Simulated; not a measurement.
The numbers below are computed, except where a source is named.
All-electron atom: Se4+ in [Ar] 3d10 4s2. Level of theory: Dirac Kohn-Sham, Wu-Cohen GGA, spin-unpolarised, spherical densities, finite nucleus; Fermi nuclear charge, rms radius 4.14 fm (a radial shooting solver on a logarithmic mesh with Libxc functionals).

Unscreened Slater integrals over Kohn-Sham orbitals (eV). Large and small components are both included.

\begin{tabular}{lr}
integral & value \\ \hline
F0(4s1/2,4s1/2) & 15.437 \\
F0(4s1/2,3d5/2) & 19.468 \\
G2(4s1/2,3d5/2) & 1.8979 \\
F0(4s1/2,3d3/2) & 19.484 \\
G2(4s1/2,3d3/2) & 1.8764 \\
F0(4s1/2,3p3/2) & 19.593 \\
G1(4s1/2,3p3/2) & 1.4588 \\
F0(3d5/2,3d5/2) & 39.968 \\
F2(3d5/2,3d5/2) & 19.009 \\
F4(3d5/2,3d5/2) & 11.931 \\
F0(3d5/2,3d3/2) & 40.099 \\
F2(3d5/2,3d3/2) & 19.065 \\
G2(3d5/2,3d3/2) & 19.030 \\
G4(3d5/2,3d3/2) & 11.944 \\
F0(3d5/2,3p3/2) & 40.534 \\
F2(3d5/2,3p3/2) & 19.400 \\
G1(3d5/2,3p3/2) & 23.523 \\
G3(3d5/2,3p3/2) & 14.535 \\
F0(3d3/2,3d3/2) & 40.232 \\
F2(3d3/2,3d3/2) & 19.123 \\
F0(3d3/2,3p3/2) & 40.664 \\
F2(3d3/2,3p3/2) & 19.443 \\
G1(3d3/2,3p3/2) & 23.537 \\
G3(3d3/2,3p3/2) & 14.547 \\
F0(3p3/2,3p3/2) & 41.500 \\
F2(3p3/2,3p3/2) & 20.778 \\
\end{tabular}

Run time: the run behind this took 0.11 s (wall time) on one thread (processor not recorded).
